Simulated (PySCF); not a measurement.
NP, charge -1, doublet, at a GFN2-xTB geometry (a state made from the parent by changing its charge; the spin is typed, not shown lowest) (in this run its highest filled SCF level lies above zero, so its values depend strongly on the basis, on diffuse functions most of all); DF-MP2/cc-pVDZ run with PySCF.

Starting point, a job that works:

Input for PySCF:
```python
from pyscf import gto, scf, mp

mol = gto.M(
    atom='''
N    -0.00000000   -0.00000000   -1.03321472
P     0.00000000    0.00000000    0.48216687
''',
    basis='cc-pvdz',
    charge=-1,
    spin=1,
    verbose=3,
)

mf = scf.UHF(mol)
mf = mf.density_fit(auxbasis='def2-universal-jkfit')
mf.kernel()

pt = mp.MP2(mf, frozen=6)
pt.kernel()
print('E(MP2) = %.10f' % pt.e_tot)
```

It converges to -395.37635 Eh.

Edit:
```diff
-pt = mp.MP2(mf, frozen=6)
+pt = mf.MP2(frozen=6)
 pt.kernel()
```

What does the program do after this edit?

frozen was passed through mf.MP2(...) on a density-fitted mean field. The run ends without an error, but with the wrong result: -395.38536 Eh against -395.37635 Eh for the correct input (-5.65 kcal/mol). Signs: MP2 correlation energy -0.2750 Eh in place of -0.2660 Eh.

Edit:
```diff
-pt = mp.MP2(mf, frozen=6)
-pt.kernel()
+pt = mp.MP2(mf)
+pt.kernel(6)
 print('E(MP2) = %.10f' % pt.e_tot)
```

What happens when this is run?

The core count was passed to kernel() in place of the constructor. The run ends without an error, but with the wrong result: -395.38536 Eh against -395.37635 Eh for the correct input (-5.65 kcal/mol). Signs: MP2 correlation energy -0.2750 Eh in place of -0.2660 Eh.

Edit:
```diff
-pt = mp.MP2(mf, frozen=6)
+pt = mp.MP2(mf)
 pt.kernel()
+pt.frozen = 6
 print('E(MP2) = %.10f' % pt.e_tot)
```

Predict the outcome of the edited job.

frozen was set behind kernel(). The run ends without an error, but with the wrong result: -395.38536 Eh against -395.37635 Eh for the correct input (-5.65 kcal/mol). Signs: MP2 correlation energy -0.2750 Eh in place of -0.2660 Eh.
